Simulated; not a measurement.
Species: AlH (charge 0, singlet). 
Coordinates optimised at B3LYP-D3(BJ)/def2-TZVP:
```
Al
H 1 1.6619
```
Charge 0, spin multiplicity 1.

Property: vertical triplet-singlet gap (E(triplet) - E(singlet); each state is the SCF solution reached for its spin; the singlet has a restricted Hartree-Fock reference; T1 is 0.014 for the singlet and 0.030 for the triplet), in kcal/mol. Cores are frozen in MP2, double hybrids, RPA and coupled cluster. Open shells: UHF or UKS. Spin-orbit coupling is left out. Non-relativistic. Basis-set limits of correlation are two-point, X^-3; Hartree-Fock from the larger set.

| level | program | vertical triplet-singlet gap (kcal/mol) |
|---|---|---|
| HF/def2-QZVPPD | unnamed code | 27.3 |

Question: Estimate the value at CCSD(T)/CBS(aug-cc-pV(T+d)Z,aug-cc-pV(Q+d)Z) as computed with an electronic-structure code.

Answer: 43.9 kcal/mol, so HF/def2-QZVPPD differs from it by -16.6 kcal/mol.
